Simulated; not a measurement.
Reactions of C3H7FSn, SMILES `C[CH](C)[Sn][F]`.

Program: an electronic-structure code. Geometries: PBE0-D4/def2-TZVP. ΔE: electronic, gas phase. CBS: MP2 limit from def2 TZ/QZ plus the TZ coupled-cluster correction, frozen cores. This one scheme is used for every species, atoms too. No spin–orbit coupling; open shells (•) take unrestricted orbitals. Spin–orbit coupling would lower the free atoms: a little for C, F; strongly for Sn. def2 core potentials past Kr. For Ge, Sn outer-core shells are correlated without core-valence functions, so the limit isn't a true one: a few kJ/mol of doubt a bond, and 10 to 20 or more in all where bonds break to atoms. Scalar relativity is left out up to krypton. One conformer a species, not always the lowest.

(1) Order these by ΔE at CCSD(T)/CBS, lowest first. (Estimate.)
A. `C[CH](C)[Sn][F]` + H₂ → `C[CH2][Sn][F]` + CH₄
B. `C[CH](C)[Sn][F]` + CH₃SH → `C[S][Sn][F]` + `CCC`
C. `C[CH](C)[Sn][F]` → `[F][SnH]1[CH2]C[CH2]1`
D. `C[CH](C)[Sn][F]` + `C[NH][AlH][NH2]` → `C[N](C)[AlH][NH2]` + `C[CH2][Sn][F]`
E. `C[CH](C)[Sn][F]` → `C=[C](F)[SnH2][CH3]`
F. `C[CH](C)[Sn][F]` + `O[SiH2]N[SiH2]Cl` → `CN([SiH2]O)[SiH2]Cl` + `C[CH2][Sn][F]`
G. `C[CH](C)[Sn][F]` + `C[N](C)[GeH]` → `C[N](C)[Sn][F]` + `C[CH](C)[GeH]`
H. `C[CH](C)[Sn][F]` → 3 C• + F• + 7 H• + Sn•

Largest T1 diagnostic: 0.017, for `C[N](C)[Sn][F]`.

Answers

(1) B (-143.9 kJ/mol), A (-68.5 kJ/mol), G (+14.1 kJ/mol), D (+28.5 kJ/mol), F (+46.2 kJ/mol), C (+89.4 kJ/mol), E (+230.5 kJ/mol), H (+4496.6 kJ/mol).

Wall times of runs on species here (2 to 14 atoms): PBE0-D4/def2-TZVP relaxation (16 runs), 0.15 to 75 s each on 2 to 4 threads, plus one NVIDIA H100 GPU for one of the runs; PBE0-D4/def2-TZVP vibrational analysis (12 runs), 0.15 s to 3.4 min each on 2 to 4 threads. They ran on various AMD EPYC, Arm Neoverse and Intel Xeon processors (where recorded). Some hosts and some GPUs were shared, so the times are rough. The program was a development build.
